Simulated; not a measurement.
A series at Ga: from `[SH][Ga]([SH])[SH]`, ligands are replaced one by one, each step taking up CH₃OH and setting free H₂S; n counts the steps. PBE0-D4/def2-TZVP geometries. Each molecule was computed in one conformer, which needn't be the lowest.

CBS adds triple-zeta CCSD(T) − MP2 to the MP2 limit, frozen cores; atoms without spin–orbit coupling. Outer-core shells of Ga are correlated without core-valence functions. Scalar relativity is left out up to krypton. Spin–orbit coupling is left out.

```csv
n,molecule,"atomization energy, CCSD(T)/CBS (kJ/mol)"
0,`[SH][Ga]([SH])[SH]`,?
1,`C[O][Ga]([SH])[SH]`,3346.2
2,`C[O][Ga]([SH])[O]C`,4687.8
3,`C[O][Ga]([O]C)[O]C`,6026.1
```

Task: By hand: fit a straight line y = ȳ + b (n − n̄) to the 3 given rows and predict n = 0.

Result: n̄ = 2.000, ȳ = 4686.70; Σ(n − n̄)(y − ȳ) = 2679.90, Σ(n − n̄)² = 2.000, so b = 1339.95 kJ/mol a step. Prediction: 4686.70 + (1339.95) × (-2.000) = 2006.8 kJ/mol.

Task: By hand: compare with the computed value, 2000.4 kJ/mol, and give the steps along the whole series.

Result: The line misses by -6.4 kJ/mol (computed minus predicted). Steps: 1345.8, 1341.6, 1338.3 kJ/mol.

The steps differ by at most 7.5 kJ/mol, 0.6 % of a mean step, so the ligands' effects nearly add and a line is close. The miss is 0.2 % of the series' range. The energies themselves are unsure by some kJ/mol a bond, though much of that is common to the series.

Wall-clock times of runs on species here (7 to 16 atoms): PBE0-D4/def2-TZVP relaxation (4 runs), 13 to 92 s each on 2 to 4 threads, plus one NVIDIA H100 GPU for 3 of the runs; PBE0-D4/def2-TZVP vibrational analysis (2 runs), 72 s to 2.2 min each on 2 to 4 threads, plus one NVIDIA H100 GPU for one of the runs. The processor was AMD EPYC 7R13 (where recorded). Some hosts and some GPUs were shared with other jobs. The program was a development build.
